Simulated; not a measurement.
Exchange energies: the exact (Fock) value of the Kohn-Sham orbitals and density-functional approximations, in hartree. Species: Lr+ [Rn] 5f14 7s2; Se4+ [Ar] 3d10 4s2; Au+ [Xe] 4f14 5d10. Method: non-relativistic Kohn-Sham, PBE, spin-polarised, spherical densities, point nucleus; computed with a radial shooting solver on a logarithmic mesh with Libxc functionals. Every spin shell is full or empty, so the densities are truly spherical. Functionals are evaluated on that one density, not self-consistently.

| functional | Lr+ | Se4+ | Au+ |
|---|---|---|---|
| exact | -519.616 | -84.0822 | -337.972 |
| LDA | -502.19 | -79.355 | -325.14 |
| revPBE | -518.43 | -83.996 | -337.19 |
| RPBE | -518.57 | -84.060 | -337.31 |
| PW91 | -519.97 | -84.184 | -338.21 |
| PW86 | -517.35 | -84.239 | -336.76 |
| WC | -516.89 | -83.319 | -335.95 |
| AM05 | -503.00 | -79.772 | -325.82 |
| SOGGA | -511.34 | -81.974 | -331.94 |
| APBE | -520.80 | -84.548 | -338.90 |
| Tao-Mo | -515.48 | -83.612 | -335.24 |
| MVS | -519.85 | -84.144 | -338.30 |

Time and hardware: 3 timed runs behind this needed 0.18 to 0.37 s of wall time each, on one thread (processor not recorded).
